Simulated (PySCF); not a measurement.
**Computed structure and properties of [Lu(COT)2]−**

System: [Lu(COT)2]− (singlet in the valence; each metal's 4f electrons, 14 of them, lie in its core potential, out of spins and levels); start: template (D8). Method: PySCF 2.14.0, RKS B3LYP, Lu lcecp-1-SVP with ECP60, C def2-SVP, H def2-SVP; non-relativistic Hamiltonian with scalar-relativistic core potentials where named; density fitting; no spin-orbit coupling.

Input of the relaxation:

```python
mol = gto.M(atom='''
Lu     0.00000    -0.00000     0.00000
C      1.78696     0.47879     1.68890
C      0.92502     1.60213     1.68890
C     -0.47879     1.78696     1.68890
C     -1.60213     0.92502     1.68890
C     -1.78696    -0.47879     1.68890
C     -0.92502    -1.60213     1.68890
C      0.47879    -1.78696     1.68890
C      1.60213    -0.92502     1.68890
H      2.83981     0.76091     1.73890
H      1.47000     2.54609     1.73890
H     -0.76091     2.83981     1.73890
H     -2.54609     1.47000     1.73890
H     -2.83981    -0.76091     1.73890
H     -1.47000    -2.54609     1.73890
H      0.76091    -2.83981     1.73890
H      2.54609    -1.47000     1.73890
C      1.78696    -0.47879    -1.68890
C      0.92502    -1.60213    -1.68890
C     -0.47879    -1.78696    -1.68890
C     -1.60213    -0.92502    -1.68890
C     -1.78696     0.47879    -1.68890
C     -0.92502     1.60213    -1.68890
C      0.47879     1.78696    -1.68890
C      1.60213     0.92502    -1.68890
H      2.83981    -0.76091    -1.73890
H      1.47000    -2.54609    -1.73890
H     -0.76091    -2.83981    -1.73890
H     -2.54609    -1.47000    -1.73890
H     -2.83981     0.76091    -1.73890
H     -1.47000     2.54609    -1.73890
H      0.76091     2.83981    -1.73890
H      2.54609     1.47000    -1.73890''',
    basis={'Lu': 'lcecp-1-SVP', 'C': 'def2-SVP', 'H': 'def2-SVP'},
    ecp={'Lu': 'lcecp-1-SVP'},
    charge=-1, spin=0)
mf = dft.RKS(mol, xc='B3LYP')
mf.grids.atom_grid = (50, 194)  # f atoms: unpruned, at least (60, 302)
mf = mf.density_fit()  # fitting sets: Lu AutoAux, C def2-universal-JKFIT, H def2-universal-JKFIT
mf.conv_tol = 1e-08; mf.max_cycle = 55
mf.kernel(dm0)  # dm0: converged density of the start geometry
# quasi-Newton relaxation in Cartesian coordinates to a largest gradient under 0.00045 Eh/bohr, steps kept in the point group
```

Run from Python with OMP_NUM_THREADS=8; the lines above give its settings. Where DIIS fails, smearing, a level shift and second-order steps follow.
It took 6 min on 8 threads of Arm Neoverse V1 (shared host), from the converged density of the start.

Course of the relaxation:

```json
{"step": "0", "energy above end (eV)": "1.2376", "largest force component within the symmetry (eV/Å)": "0.815"}
{"step": "1", "energy above end (eV)": "0.7481", "largest force component within the symmetry (eV/Å)": "0.617"}
{"step": "2", "energy above end (eV)": "0.2252", "largest force component within the symmetry (eV/Å)": "0.235"}
{"step": "3", "energy above end (eV)": "0.0924", "largest force component within the symmetry (eV/Å)": "0.089"}
{"step": "4", "energy above end (eV)": "0.0508", "largest force component within the symmetry (eV/Å)": "0.075"}
{"step": "5", "energy above end (eV)": "0.0282", "largest force component within the symmetry (eV/Å)": "0.104"}
{"step": "6", "energy above end (eV)": "0.0074", "largest force component within the symmetry (eV/Å)": "0.075"}
{"step": "7", "energy above end (eV)": "0.0004", "largest force component within the symmetry (eV/Å)": "0.017"}
{"step": "8", "energy above end (eV)": "0.0000", "largest force component within the symmetry (eV/Å)": "0.003"}
```

Relaxed geometry (D8):

```xyz
33

Lu    0.0000    0.0000    0.0000
C     1.7874    0.4805    1.9169
C     0.9241    1.6036    1.9169
C    -0.4805    1.7874    1.9169
C    -1.6036    0.9241    1.9169
C    -1.7874   -0.4805    1.9169
C    -0.9241   -1.6036    1.9169
C     0.4805   -1.7874    1.9169
C     1.6036   -0.9241    1.9169
H     2.8396    0.7633    1.8102
H     1.4682    2.5476    1.8102
H    -0.7633    2.8396    1.8102
H    -2.5476    1.4682    1.8102
H    -2.8396   -0.7633    1.8102
H    -1.4682   -2.5476    1.8102
H     0.7633   -2.8396    1.8102
H     2.5476   -1.4682    1.8102
C     1.7874   -0.4805   -1.9169
C     0.9241   -1.6036   -1.9169
C    -0.4805   -1.7874   -1.9169
C    -1.6036   -0.9241   -1.9169
C    -1.7874    0.4805   -1.9169
C    -0.9241    1.6036   -1.9169
C     0.4805    1.7874   -1.9169
C     1.6036    0.9241   -1.9169
H     2.8396   -0.7633   -1.8102
H     1.4682   -2.5476   -1.8102
H    -0.7633   -2.8396   -1.8102
H    -2.5476   -1.4682   -1.8102
H    -2.8396    0.7633   -1.8102
H    -1.4682    2.5476   -1.8102
H     0.7633    2.8396   -1.8102
H     2.5476    1.4682   -1.8102
```

```csv
contact,Å
Lu1–C2 (COT),2.665
Lu1–C18 (COT),2.665
```

On the finer grid (75, 302):

| Item | Value |
| --- | --- |
| HOMO | -0.64 eV |
| LUMO | 3.15 eV |
| Dipole about the centre of mass | 0.00 D |
| Set of Mulliken populations of Lu1 outside the core potential | s 2.31, p 6.42, d 1.97, f 0.06 |
| D3(BJ) dispersion energy (not in the energies) | -2.110 eV |

```json
{"atom": "Lu1", "Mulliken (e)": "0.24", "Löwdin (e)": "0.19", "spin (e)": "0.00"}
{"atom": "C2", "Mulliken (e)": "-0.05", "Löwdin (e)": "-0.10", "spin (e)": "0.00"}
{"atom": "C3", "Mulliken (e)": "-0.05", "Löwdin (e)": "-0.10", "spin (e)": "0.00"}
{"atom": "C4", "Mulliken (e)": "-0.05", "Löwdin (e)": "-0.10", "spin (e)": "0.00"}
{"atom": "C5", "Mulliken (e)": "-0.05", "Löwdin (e)": "-0.10", "spin (e)": "0.00"}
{"atom": "C6", "Mulliken (e)": "-0.05", "Löwdin (e)": "-0.10", "spin (e)": "0.00"}
{"atom": "C7", "Mulliken (e)": "-0.05", "Löwdin (e)": "-0.10", "spin (e)": "0.00"}
{"atom": "C8", "Mulliken (e)": "-0.05", "Löwdin (e)": "-0.10", "spin (e)": "0.00"}
{"atom": "C9", "Mulliken (e)": "-0.05", "Löwdin (e)": "-0.10", "spin (e)": "0.00"}
{"atom": "H10", "Mulliken (e)": "-0.03", "Löwdin (e)": "0.03", "spin (e)": "0.00"}
{"atom": "H11", "Mulliken (e)": "-0.03", "Löwdin (e)": "0.03", "spin (e)": "0.00"}
{"atom": "H12", "Mulliken (e)": "-0.03", "Löwdin (e)": "0.03", "spin (e)": "0.00"}
{"atom": "H13", "Mulliken (e)": "-0.03", "Löwdin (e)": "0.03", "spin (e)": "0.00"}
{"atom": "H14", "Mulliken (e)": "-0.03", "Löwdin (e)": "0.03", "spin (e)": "0.00"}
{"atom": "H15", "Mulliken (e)": "-0.03", "Löwdin (e)": "0.03", "spin (e)": "0.00"}
{"atom": "H16", "Mulliken (e)": "-0.03", "Löwdin (e)": "0.03", "spin (e)": "0.00"}
{"atom": "H17", "Mulliken (e)": "-0.03", "Löwdin (e)": "0.03", "spin (e)": "0.00"}
{"atom": "C18", "Mulliken (e)": "-0.05", "Löwdin (e)": "-0.10", "spin (e)": "0.00"}
{"atom": "C19", "Mulliken (e)": "-0.05", "Löwdin (e)": "-0.10", "spin (e)": "0.00"}
{"atom": "C20", "Mulliken (e)": "-0.05", "Löwdin (e)": "-0.10", "spin (e)": "0.00"}
{"atom": "C21", "Mulliken (e)": "-0.05", "Löwdin (e)": "-0.10", "spin (e)": "0.00"}
{"atom": "C22", "Mulliken (e)": "-0.05", "Löwdin (e)": "-0.10", "spin (e)": "0.00"}
{"atom": "C23", "Mulliken (e)": "-0.05", "Löwdin (e)": "-0.10", "spin (e)": "0.00"}
{"atom": "C24", "Mulliken (e)": "-0.05", "Löwdin (e)": "-0.10", "spin (e)": "0.00"}
{"atom": "C25", "Mulliken (e)": "-0.05", "Löwdin (e)": "-0.10", "spin (e)": "0.00"}
{"atom": "H26", "Mulliken (e)": "-0.03", "Löwdin (e)": "0.03", "spin (e)": "0.00"}
{"atom": "H27", "Mulliken (e)": "-0.03", "Löwdin (e)": "0.03", "spin (e)": "0.00"}
{"atom": "H28", "Mulliken (e)": "-0.03", "Löwdin (e)": "0.03", "spin (e)": "0.00"}
{"atom": "H29", "Mulliken (e)": "-0.03", "Löwdin (e)": "0.03", "spin (e)": "0.00"}
{"atom": "H30", "Mulliken (e)": "-0.03", "Löwdin (e)": "0.03", "spin (e)": "0.00"}
{"atom": "H31", "Mulliken (e)": "-0.03", "Löwdin (e)": "0.03", "spin (e)": "0.00"}
{"atom": "H32", "Mulliken (e)": "-0.03", "Löwdin (e)": "0.03", "spin (e)": "0.00"}
{"atom": "H33", "Mulliken (e)": "-0.03", "Löwdin (e)": "0.03", "spin (e)": "0.00"}
```

The 4f levels lie in the core potential and are missing.

On the grid (50, 194), as all that follows. Harmonic modes: a minimum within the noise of the softest modes; lowest 22 cm⁻¹ (negative: unstable), highest 3165 cm⁻¹, zero-point energy 7.267 eV.

One start shape was tried, so this needn't be the lowest isomer.

An lcecp potential fixes the number of 4f electrons, so in runs with it no electron can move into or out of that shell.
